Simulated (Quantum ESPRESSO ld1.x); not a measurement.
The numbers below are computed, except where a source is named.
Md XXV, configuration [Xe] 4f14 5d9 (the NIST ground configuration).

Code: ld1.x of Quantum ESPRESSO 7.5. Model: Dirac Kohn-Sham, relativistic LDA (MacDonald-Vosko exchange, VWN5 correlation), spin-unpolarised, spherical densities, point nucleus; open shells fill j = l - 1/2 first.

Energy parts (hartree):
part                     energy
total                 -35537.51
kinetic                46259.82
electron-nucleus      -92677.67
Hartree                11312.18
exchange-correlation    -431.84

Orbitals (lengths in bohr, moments of r in powers of bohr; r(max) is where P^2 peaks):
orbital  occ.  eigenvalue (hartree)    r(max)
1s1/2       2            -5351.2187  0.006788
2s1/2       2            -1055.2094   0.04196
2p1/2       2            -1020.5061   0.02909
2p3/2       4             -797.7507   0.03924
3s1/2       2             -290.5463    0.1191
3p1/2       2             -274.9688    0.1097
3p3/2       4             -222.2631    0.1296
3d3/2       4             -198.9195   0.09873
3d5/2       6             -188.8224    0.1039
4s1/2       2              -93.5612    0.2635
4p1/2       2              -86.3871    0.2587
4p3/2       4              -71.8800    0.2960
4d3/2       4              -60.8730    0.2820
4d5/2       6              -58.2893    0.2922
4f5/2       6              -43.7584    0.2421
4f7/2       8              -43.0253    0.2465
5s1/2       2              -37.2865    0.5287
5p1/2       2              -34.2353    0.5375
5p3/2       4              -30.0575    0.6053
5d3/2       4              -25.5109    0.6283
5d5/2       5              -24.8128    0.6471

The highest occupied level is 5d5/2 at -675.19 eV. The density falls to 0.001 e/bohr^3 at r = 1.60 bohr. For comparison, the ionisation energy in NIST's Atomic Spectra Database is 690 eV (theoretical). In exact Kohn-Sham theory the highest level is minus the ionisation energy, but local and semilocal functionals leave it too shallow, through self-interaction and a potential that decays too fast; potentials with the right tail come closer.

Run on one thread of a shared host, so times are rough (Intel(R) Xeon(R) Processor @ 2.60GHz): 0.85 s of CPU time, 0.87 s wall, 33 iterations on 2153 mesh points.

Beside tabulated values, note that spin-unpolarised runs miss the spin-polarisation part of the exchange energy of open shells.
